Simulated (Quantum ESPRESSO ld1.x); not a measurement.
Values are calculated unless marked as measured or tabulated.
Pd6+, configuration [Kr] 4d4. Level of theory: scalar-relativistic Kohn-Sham, relativistic LDA (MacDonald-Vosko exchange, VWN5 correlation), spin-unpolarised, spherical densities, point nucleus (ld1.x of Quantum ESPRESSO 7.5).

X-ray form factor f0, the Fourier transform of the density (f0(0) = 40):

| sin(theta)/lambda (1/angstrom) | f0 (electrons) |
|---|---|
| 0.05 | 39.675 |
| 0.1 | 38.734 |
| 0.15 | 37.278 |
| 0.2 | 35.446 |
| 0.25 | 33.397 |
| 0.3 | 31.276 |
| 0.4 | 27.261 |
| 0.5 | 23.928 |
| 0.6 | 21.337 |
| 0.8 | 17.643 |
| 1 | 14.792 |
| 1.25 | 11.705 |
| 1.5 | 9.253 |
| 2 | 6.435 |

Time and hardware: the calculation behind this took 0.9 s on one thread (processor not recorded).
